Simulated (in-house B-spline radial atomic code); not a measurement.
Whole-atom quantities along the 85-electron series, configuration [Xe] 4f14 5d10 5f5 6s2. Computed with an all-electron radial atomic-structure program (B-spline basis): non-relativistic Hartree-Fock, average of the configuration, point nuclei.

For ions that NIST doesn't list, the configuration is carried over from the isoelectronic series.

This level leaves out relativity, spin-orbit splitting included, which matters for heavy ions.

| ion | Z | E/Z² (Eh) | Σ<r²> (bohr²) | n(0)/Z³ (bohr⁻³) | Lamb diamagnetic shielding (ppm) | repulsion over attraction |
| --- | --- | --- | --- | --- | --- | --- |
| Fm15+ | 100 | -3.1217 | 20.967 | 0.72394 | 12988.9 | 0.1468 |
| Md16+ | 101 | -3.1323 | 20.001 | 0.7242 | 13149.4 | 0.14588 |
| No17+ | 102 | -3.1428 | 19.112 | 0.72446 | 13309.9 | 0.14496 |
| Lr18+ | 103 | -3.1532 | 18.29 | 0.72471 | 13470.3 | 0.14404 |
| Rf19+ | 104 | -3.1635 | 17.528 | 0.72496 | 13630.7 | 0.14313 |
| Db20+ | 105 | -3.1735 | 16.819 | 0.72521 | 13791 | 0.14222 |
| Sg21+ | 106 | -3.1835 | 16.158 | 0.72546 | 13951.2 | 0.14131 |
| Bh22+ | 107 | -3.1933 | 15.54 | 0.7257 | 14111.4 | 0.1404 |
| Hs23+ | 108 | -3.203 | 14.961 | 0.72593 | 14271.6 | 0.13951 |
| Mt24+ | 109 | -3.2125 | 14.417 | 0.72617 | 14431.7 | 0.13861 |
| Ds25+ | 110 | -3.222 | 13.905 | 0.7264 | 14591.7 | 0.13772 |
| Rg26+ | 111 | -3.2313 | 13.422 | 0.72663 | 14751.7 | 0.13684 |
| Cn27+ | 112 | -3.2404 | 12.967 | 0.72685 | 14911.7 | 0.13597 |
| Fl29+ | 114 | -3.2584 | 12.129 | 0.72729 | 15231.6 | 0.13423 |
| Mc30+ | 115 | -3.2672 | 11.742 | 0.72751 | 15391.6 | 0.13338 |
| Lv31+ | 116 | -3.2759 | 11.375 | 0.72772 | 15551.4 | 0.13253 |
| Ts32+ | 117 | -3.2845 | 11.027 | 0.72793 | 15711.3 | 0.13169 |
| Og33+ | 118 | -3.2929 | 10.695 | 0.72814 | 15871.1 | 0.13085 |

(1) With what power of Z does the column «Σ<r²> (bohr²)» change over this range?

Answers

(1) A fit of the logarithm of its size against log Z from Z = 100 to 118 has slope -4.04. Unscreened non-relativistic hydrogenic orbitals would give -2.

Cost: 18 timed runs behind this needed 0.07 to 0.15 s of wall time each (median 0.12 s), on one thread (processor not recorded).
